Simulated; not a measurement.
Results of a calculation; reference values are marked as such.
Coulomb parameter of the 4d shell of neutral molybdenum in the model configuration [Kr] 4d5 5s1, as a second difference U = [E(n + 0.5) + E(n - 0.5) - 2 E(n)] / (0.5)^2 with all orbitals relaxed. "Bare": the charge of the atom changes with n. "Screened": the 5s shell takes up the change at fixed total charge, which measures U(4d,4d) + U(5s,5s) - 2 U(4d,5s). Level of theory: scalar-relativistic Kohn-Sham, BLYP, spin-unpolarised, spherical densities, point nucleus (a radial shooting solver on a logarithmic mesh with Libxc functionals). Estimate both.

Answer. U(bare) = 7.689 eV, U(screened by 5s) = 0.968 eV, against the Slater integral F0(4d,4d) = 12.519 eV with frozen orbitals. The step up makes a negative ion, whose loosely bound charge lowers the bare value.

Run times: 5 timed runs behind this took 0.13 to 0.3 s of wall time each (median 0.14 s), on one thread of Intel Xeon Platinum 8375C. The hosts were shared, so the times are rough.
